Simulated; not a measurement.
The numbers below are computed, except where a source is named.
Problem. Species: Ac LXVI. Configuration: [Ar] 3d6 (the NIST ground configuration). Level of theory: scalar-relativistic Kohn-Sham, PBE, spin-polarised, spherical densities, finite nucleus; open shells are filled with parallel spins first (spin-orbit coupling, left out, can overturn this in heavy ions); Fermi nuclear charge, rms radius 5.6697 fm (a radial shooting solver on a logarithmic mesh with Libxc functionals). Some entries of the table are withheld. Estimate them.

orbital  occ.  eigenvalue (hartree)  <r> (bohr)  <r^2> (bohr^2)
1s up       1             -4102.544     0.01433       0.0002872
1s down     1             -4102.534     0.01433       0.0002872
2s up       1             -893.0500     0.05997        0.004273
2s down     1             -892.2239     0.05993        0.004268
2p up       3             -777.5079     0.05533        0.003746
2p down     3             -776.8119     0.05528        0.003739
3s up       1             -333.4901      0.1498         0.02563
3s down     1             -332.4826      0.1500         0.02570
3p up       3             -300.4882      0.1514             (1)
3p down     3             -299.5009      0.1517             (2)
3d up       5             -273.6000      0.1358         0.02134
3d down     1             -272.3551      0.1361         0.02144

Solution. 
(1) 3p up <r^2> (bohr^2): 0.02654
(2) 3p down <r^2> (bohr^2): 0.02662

The calculation behind this took 0.12 s of wall time on one thread (processor not recorded).
